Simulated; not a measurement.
Values are calculated unless marked as measured or tabulated.
Md37+, 64 electrons, occupied as [Kr] 4d10 4f14 5s2 5p2. Level of theory: non-relativistic Kohn-Sham, LB94 model potential, spin-polarised, spherical densities, point nucleus; open shells are filled with parallel spins first (spin-orbit coupling, left out, can overturn this in heavy ions); relativity is left out, which matters for an element this heavy (a radial shooting solver on a logarithmic mesh with Libxc functionals).

Normalised radial functions P(r) = r R(r), r in bohr:

r           4f up    5p up
0.0009499  0.0000   0.0028
0.001406   0.0000   0.0059
0.002081   0.0000   0.0125
0.003079   0.0000   0.0260
0.004557   0.0000   0.0527
0.006744   0.0001   0.1030
0.009981   0.0006   0.1901
0.01465    0.0023   0.3175
0.02169    0.0093   0.4642
0.03209    0.0351   0.5213
0.0475     0.1190   0.2967
0.07029    0.3479  -0.2836
0.104      0.8338  -0.7278
0.154      1.5318  -0.1530
0.226      1.9786   0.9296
0.3345     1.6594   0.4103
0.495      0.7747  -1.3493
0.7326     0.1555  -1.2984
1.084      0.0088  -0.2704
1.605      0.0001  -0.0092

4f up: eigenvalue -1825.3 eV, 0 radial nodes, <r> = 0.286 bohr, 90 % of the charge inside 0.433 bohr. 5p up: eigenvalue -1304.4 eV, 3 radial nodes at r = 0.0592, 0.162, 0.366 bohr, <r> = 0.591 bohr, 90 % of the charge inside 0.823 bohr.

Cost: the run behind this needed 0.19 s of wall time on one thread (processor not recorded).
